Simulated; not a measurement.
Og I, configuration [Rn] 5f14 6d8 7s2 7p6 7d2 (a chosen configuration; the ground configuration is not known). All-electron calculation, scalar-relativistic Kohn-Sham, PBE, spin-polarised, spherical densities, finite nucleus; open shells are filled with parallel spins first (spin-orbit coupling, left out, can overturn this in heavy ions); Fermi nuclear charge, rms radius 6.14 fm (estimated from 0.836 A^(1/3) + 0.57 fm). Program: a radial shooting solver on a logarithmic mesh with Libxc functionals.

Unscreened Slater integrals over Kohn-Sham orbitals (cm^-1). They are taken over the spin-up orbitals.

integral    value
F0(7d,7d)   40476
F2(7d,7d)   20473
F4(7d,7d)   13246
F0(7d,7p)   51050
F2(7d,7p)   19497
G1(7d,7p)   16775
G3(7d,7p)   10580
F0(7d,7s)   52851
G2(7d,7s)  3597.6
F0(7d,6d)   53824
F2(7d,6d)  9162.5
F4(7d,6d)  3472.1
G0(7d,6d)  1297.4
G2(7d,6d)  1754.0
G4(7d,6d)  1508.5
F0(7p,7p)   82932
F2(7p,7p)   45571
F0(7p,7s)   94182
G1(7p,7s)   46259
F0(7p,6d)  100010
F2(7p,6d)   36528
G1(7p,6d)   13422
G3(7p,6d)   11754
F0(7s,7s)  115510
F0(7s,6d)  129510
G2(7s,6d)   41717
F0(6d,6d)  156720
F2(6d,6d)   85200
F4(6d,6d)   58357

Derived for the open shells (J is the average intra-shell exchange parameter used in DFT+U). 6d: Racah B = F2/49 - 5 F4/441 = 1077 cm^-1, C = 35 F4/441 = 4631 cm^-1, C/B = 4.30, F4/F2 = 0.685, J = (F2 + F4)/14 = 10250 cm^-1. 7d: Racah B = F2/49 - 5 F4/441 = 267.6 cm^-1, C = 35 F4/441 = 1051 cm^-1, C/B = 3.93, F4/F2 = 0.647, J = (F2 + F4)/14 = 2409 cm^-1.

The run behind this took 0.45 s on one thread (processor not recorded).
